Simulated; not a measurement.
Reactions of `B[SiH2]SC#N`.

Computed with an electronic-structure code on PBE0-D4/def2-TZVP structures; ΔE is electronic, products minus reactants. CCSD(T)/CBS adds triple-zeta CCSD(T) − MP2 to the extrapolated MP2 energy (def2 sets, frozen cores). This one scheme is used for every species, atoms too. Functionals use def2-TZVPP. Open shells (•) are unrestricted, without spin–orbit coupling. Spin–orbit coupling would lower the free atoms: a little for B, C, S, Si. One conformer a species, not always the lowest. Close contacts that the SMILES don't draw, and that count in the energies: S···B 2.08 Å in `B[SiH2]SC#N`.

```
                                               reaction  PBE-D4 (kcal/mol)  r2SCAN-D4 (kcal/mol)  B2PLYP (kcal/mol)  PBE0-D4 (kcal/mol)
         `B[SiH2]SC#N` → B• + C• + 4 H• + N• + S• + Si•              791.3                 769.7              756.5               769.6
`B[SiH2]SC#N` + `C[SiH2]N` → `B[SiH2]N` + `C[SiH2]SC#N`                6.2                   3.6                0.3                 3.7
    `B[SiH2]SC#N` + `B/C=N/C` → `C[SiH2]SC#N` + `BC=NB`              -45.2                 -48.6              -49.8               -45.9
              `B[SiH2]SC#N` + CH₄ → `C[SiH2]SC#N` + BH₃                5.5                   1.3               -3.4                 1.8
```

Give the CCSD(T)/CBS values in the same order. (An estimate is asked.)

Computed: 760.3, 0.8, -47.4, -2.9 kcal/mol.

Largest T1 diagnostic: 0.017, for `BC=NB`.

Wall-clock times of runs on species here (4 to 10 atoms): PBE-D4/def2-TZVPP single point (8 runs), 0.3 to 3.9 s each on 2 to 4 threads; PBE0-D4/def2-TZVP vibrational analysis (7 runs), 1.7 s to 3.3 min each on 2 threads. They ran on Arm Neoverse V1 or Arm Neoverse V2 (where recorded). Some hosts were shared with other jobs. The program was a development build.
